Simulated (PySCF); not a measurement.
Species: C7H12OSi.
SMILES with atom numbers: `[CH:1](=[C:2]1[CH2:3][CH2:4]1)[C@H:5]1[CH2:6][O:7][CH2:8][SiH2:9]1`

Structure used (GFN2-xTB), in Å, numbered top down from 1:
```
atom  x, y, z in Å
C1     0.668   -0.145    0.784
C2     1.920    0.050    0.446
C3     2.897    0.284   -0.620
C4     3.321    0.215    0.835
C5    -0.460   -0.192   -0.189
C6    -1.377   -1.409    0.035
O7    -2.640   -1.192   -0.540
C8    -3.185    0.037   -0.079
Si9   -1.709    1.262   -0.064
H10    0.402   -0.272    1.827
H11    3.166   -0.536   -1.271
H12    2.910    1.246   -1.113
H13    3.875   -0.653    1.167
H14    3.622    1.129    1.328
H15   -0.053   -0.239   -1.203
H16   -1.482   -1.589    1.118
H17   -0.979   -2.314   -0.429
H18   -3.995    0.290   -0.761
H19   -3.619   -0.103    0.921
H20   -1.621    2.005    1.193
H21   -1.668    2.141   -1.231
```

NICS = −σ at a ghost point: NICS(0) at the centroid of the ring atoms, NICS(1) 1 Å to either side along the normal of their mean plane, zz for the tensor component along that normal. Level: GIAO PBE0/pcSseg-1 (PySCF, non-relativistic, gas phase) on the GFN2-xTB geometry, one conformer.

Rings: 1. C2–C3–C4; 2. C5–C6–O7–C8–Si9.

```
set  NICS(0)  NICS(1), two faces  NICS(1)zz, two faces
  P    -32.1         -7.8 / -7.5         -19.4 / -18.9
  Q     -5.9         -3.2 / -4.1           -3.6 / -5.0
```

Q: Which set (ppm) belongs to which ring?

A: P = 1, Q = 2.
- 1 (3-membered carbocycle; formal bonds all single): mean NICS(1)zz -19.1 ppm, shielded. C3, C4 have four or more neighbours, and the NICS criterion for π rings isn't applied.
- 2 (5-membered ring with O and Si; formal bonds all single): mean NICS(1)zz -4.3 ppm, shielded. C5, C6, C8, Si9 have four or more neighbours, so the value isn't read as a sign of a π ring current.

Q: How do the rings differ in shape?

A: 
```csv
ring,bond lengths (Å),rms pucker (Å),HOMA,nearest outside atom to a NICS(1) probe (Å)
1,"1.465, 1.517, 1.464",0.00,–,hydrogen 1.46
2,"1.541, 1.405, 1.421, 1.918, 1.921",0.18,–,hydrogen 1.34
```

On one thread, Arm Neoverse N1 (aarch64), no GPU, shared host with 64 logical CPUs at a one-minute load of 60, this took 83 s wall and 0.98 GiB of memory at its peak. This is the whole shielding run at PBE0/pcSseg-1, SCF included.
